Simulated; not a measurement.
A set of 12 reactions (redistribution), with CCSD(T)/CBS values in kJ/mol:

| reaction | ΔE |
| --- | --- |
| `O[Si](O)(O)O[SiH2]F` + `CB(F)[SiH2]O` → `CB(F)[SiH2]F` + `O[SiH2]O[Si](O)(O)O` | -9.5 |
| `[SiH3][N]([SiH3])[AlH][Cl]` + `C[SiH](C)[NH][AlH2]` → `[CH3][AlH][N]([SiH3])[SiH3]` + `C[SiH](Cl)[NH][AlH2]` | 53.5 |
| `O[SiH2]/C=C\[SiH](O)O` + `N[SiH3]` → `N[SiH](O)O` + `O[SiH2]/C=C/[SiH3]` | -21.5 |
| `[OH][Al]([Cl])[Br]` + `[OH][Zr]([OH])([OH])[Br]` → `[OH][Al]([Br])[Br]` + `[OH][Zr]([OH])([OH])[Cl]` | 3.1 |
| `B/C([SiH3])=C\Cl` + `CB(C)S` → `CB([SiH3])S` + `B/C(C)=C/Cl` | 41.0 |
| `CO[CH2][AlH2]` + `[NH2][AlH][GaH2]` → `[NH2][AlH][AlH2]` + `CO[CH2][GaH2]` | 26.5 |
| `CC[SiH2][AlH2]` + `FC(F)[SiH3]` → `F[CH](F)[AlH2]` + `CC[SiH2][SiH3]` | -5.7 |
| `O[SiH](Cl)[SiH2]F` + `FC[BH][SnH3]` → `F[SiH2][BH][SnH3]` + `O[SiH](Cl)CF` | 16.7 |
| `CB([SiH3])BS` + `[NH2][Al]([Cl])[Cl]` → `CB([SiH3])BCl` + `[NH2][Al]([SH])[Cl]` | 55.9 |
| `F[Si](F)(F)BCl` + `C[SiH2]OC(F)(F)F` → `C[SiH2][Si](F)(F)F` + `FC(F)(F)OBCl` | -41.0 |
| `CC1=CC(C(F)(F)F)=[O+][Ti-]([OH])([F])([F])[O]1` + `[CH3][InH][Br]` → `CC1=CC(C(F)(F)F)=[O+][Ti-]([CH3])([F])([F])[O]1` + `[OH][InH][Br]` | 94.4 |
| `O[SiH](Cl)[SiH2]F` + `N#[C][In]([Cl])[Cl]` → `N#C[SiH](Cl)[SiH2]F` + `[OH][In]([Cl])[Cl]` | 62.9 |

Isolated molecules relaxed with PBE0-D4/def2-TZVP; ΔE leaves out vibrations. CBS: MP2 limit from def2 TZ/QZ plus the TZ coupled-cluster correction, frozen cores. This one scheme is used for every species. Double bonds are as drawn, so ΔE can hold a change between cis and trans. DFT in def2-TZVPP. B3LYP here is the variant with VWN-RPA as its local correlation; programs differ in this. def2 core potentials past Kr. For Br, Ga, In, Sn, Ti, Zr outer-core shells are correlated without core-valence functions, which leaves a few kJ/mol of doubt a bond. Scalar relativity is left out up to krypton. Each species was taken in one conformer, which may not be the lowest. Close contacts that the SMILES don't draw, and that count in the energies: Al···F 1.96 Å in `F[CH](F)[AlH2]`.

Task: Give the mean, mean absolute and largest difference (level minus CCSD(T)/CBS, kJ/mol) for: r2SCAN-D4, PBE0-D4, B3LYP-D4, ωB97X-V, ωB97M-V, PBE, r2SCAN, PBE0, HF/def2-TZVPP, SCS-MP2/def2-TZVPP, CCSD/def2-TZVPP, MP2/def2-QZVPP, HF/CBS(def2), CCSD/CBS(def2). (An estimate is asked.)

Result: the program gave:
| level | mean | mean absolute | largest |
| --- | --- | --- | --- |
| r2SCAN-D4 | 0.4 | 4.1 | 10.3 |
| PBE0-D4 | 0.5 | 4.4 | -11.0 |
| B3LYP-D4 | 1.5 | 3.1 | 7.0 |
| ωB97X-V | 1.0 | 2.4 | 7.2 |
| ωB97M-V | 1.8 | 3.4 | 11.4 |
| PBE | -1.6 | 5.8 | -15.2 |
| r2SCAN | 0.4 | 3.9 | 10.9 |
| PBE0 | 0.4 | 4.3 | -11.6 |
| HF/def2-TZVPP | 5.2 | 7.2 | 19.4 |
| SCS-MP2/def2-TZVPP | 1.6 | 2.2 | 5.2 |
| CCSD/def2-TZVPP | 1.8 | 2.7 | 8.9 |
| MP2/def2-QZVPP | 1.2 | 1.6 | 5.4 |
| HF/CBS(def2) | 5.1 | 7.1 | 18.8 |
| CCSD/CBS(def2) | 0.6 | 1.5 | 4.2 |

The largest T1 diagnostic in the set is 0.020, for `CC1=CC(C(F)(F)F)=[O+][Ti-]([OH])([F])([F])[O]1` (customary mark 0.02).

CCSD(T)/CBS is a level of theory with its own doubt, and the functionals carry their triple-zeta basis error, so these figures describe this set and don't rank the functionals.

Wall times of runs on species here (5 to 21 atoms): PBE0-D4/def2-TZVPP single point (47 runs), 0.6 to 20 s each on 2 to 11 threads, plus one NVIDIA H100 GPU for 8 of the runs; r2SCAN-D4/def2-TZVPP single point (47 runs), 1.2 to 14 s each on 2 to 11 threads, plus one NVIDIA H100 GPU for 8 of the runs; B97M-V/def2-TZVPP single point (32 runs), 2 to 22 s each on 2 to 11 threads, plus one NVIDIA H100 GPU for 5 of the runs; MP2/def2-QZVPP single point (45 runs), 4.7 to 44 s each on 2 to 11 threads, plus one NVIDIA H100 GPU for 9 of the runs; PBE0-D4/def2-TZVP relaxation (47 runs), 4 s to 3.6 min each on 2 to 11 threads, plus one NVIDIA H100 GPU for 9 of the runs; PBE0-D4/def2-TZVP vibrational analysis (28 runs), 15 s to 4.8 min each on 2 to 4 threads, plus one NVIDIA H100 GPU for one of the runs. They ran on various AMD EPYC, Arm Neoverse and Intel Xeon processors (where recorded). Some hosts and some GPUs were shared with other jobs. The program was a development build.
